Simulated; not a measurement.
Question: Valence configurations of Md II (all share [Rn]). Method: Dirac Kohn-Sham, PBE, spin-unpolarised, spherical densities, finite nucleus; open shells are shared between the two j in proportion to 2j + 1; Fermi nuclear charge, rms radius 5.89 fm (estimated from 0.836 A^(1/3) + 0.57 fm); computed with a radial shooting solver on a logarithmic mesh with Libxc functionals. Order these by energy: 5f11 7s1 7p2; 5f13 7s1; 5f13 6d0.5 7s0.5; 5f13 6d1; 5f12.5 6d0.5 7s1; 5f12.5 6d0.5 7s0.5 7p0.5; 5f13.5 7s0.5; 5f12 7s2; 5f12.5 6d1 7s0.5; 5f11.5 7s1 7p1.5.

Answer: From the lowest, in eV above it: 5f13.5 7s0.5 0.000; 5f13 7s1 0.725; 5f13 6d0.5 7s0.5 2.492; 5f12.5 6d0.5 7s1 4.126; 5f13 6d1 4.281; 5f12 7s2 5.400; 5f12.5 6d1 7s0.5 5.791; 5f12.5 6d0.5 7s0.5 7p0.5 6.452; 5f11.5 7s1 7p1.5 17.853; 5f11 7s1 7p2 26.823. NIST lists [Rn] 5f13 7s1 as the ground configuration; this level of theory puts 5f13.5 7s0.5 lower, by 0.725 eV. The energies are those of spherical spin-averaged densities, not of single terms.

Cost: 10 timed runs behind this took 0.17 to 0.21 s of wall time each (median 0.2 s), on one thread (processor not recorded).
